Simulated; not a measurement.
Input (CCSD(T)/aug-cc-pVDZ):

Input:
```yaml
crystal:
  periodic: [false, false, false]
  atoms:
    - {symbol: Ga, position_ang: [0.00000000, 0.00000000, 0.00000000]}
    - {symbol: H, position_ang: [-0.00000000, -0.00000000, -1.52926086]}
    - {symbol: H, position_ang: [0.00000000, 0.00000000, 1.52926086]}
basis:
  gaussian:
    orbitals: aug-cc-pVDZ
total_charge: 1
magnetization: {spin_polarized: false}
correlation: {method: ccsd_t, electrons: outside_noble_gas}
output: {forces: true}
```

Output:

```
Functional definition: HF
integrals: 0.02 GiB planned
576 factors; integrals over basis functions are off by at most 6.7e-4 eV
mean field: 0.12 GiB planned
mean field evaluation 1: about -52356.7888 eV, gradient 7.1e0 eV
mean field evaluation 2: about -52356.7889 eV, gradient 7.1e0 eV
mean field evaluation 4: about -52357.0789 eV, gradient 1.4e-1 eV
mean field evaluation 8: about -52357.0786 eV, gradient 1.0e-4 eV
mean field -52357.07857966 eV, -1924.0871489002 hartree, gradient 1.1e-6 eV, S^2 0.000000; 0 other end points of the search recorded, 0 dependent functions left out
14 core orbitals not correlated
reference -52357.07857966 eV, -1924.0871489002 hartree; 2, 2 occupied and 38, 38 virtual orbitals, 576 factors
densities: 0.09 GiB planned
second order -1.37498389 eV of doubles, -0.00000000 eV of singles
coupled cluster: 0.08 GiB planned
cycle   1  -1.69272114 eV  change   -3.2e-1 eV  update   4.5e-2
cycle   2  -1.83296492 eV  change   -1.4e-1 eV  update   1.7e-2
cycle   3  -1.83725255 eV  change   -4.3e-3 eV  update   4.4e-3
cycle   4  -1.83804477 eV  change   -7.9e-4 eV  update   1.4e-3
cycle   5  -1.83811491 eV  change   -7.0e-5 eV  update   4.1e-4
cycle   6  -1.83808236 eV  change    3.3e-5 eV  update   6.8e-5
cycle   7  -1.83810408 eV  change   -2.2e-5 eV  update   1.2e-5
cycle   8  -1.83810565 eV  change   -1.6e-6 eV  update   3.3e-6
perturbative correction -0.01775549 eV, -0.0006525021 hartree
the calculation of the forces begins
mean field evaluation 16: about -52357.0787 eV, gradient 2.1e-2 eV
Total energy: -52358.93444080 eV, -1924.1553505389 hartree
Atom 0 at     0.000000     0.000000     0.000000 Å, force     0.000000     0.000000    -0.000000 eV/Å
Atom 1 at    -0.000000    -0.000000    -1.529261 Å, force     0.000000    -0.000000    -0.259369 eV/Å
Atom 2 at     0.000000     0.000000     1.529261 Å, force    -0.000000    -0.000000     0.259369 eV/Å
Dipole moment:    -0.000000     0.000000     0.000000 e Å
```
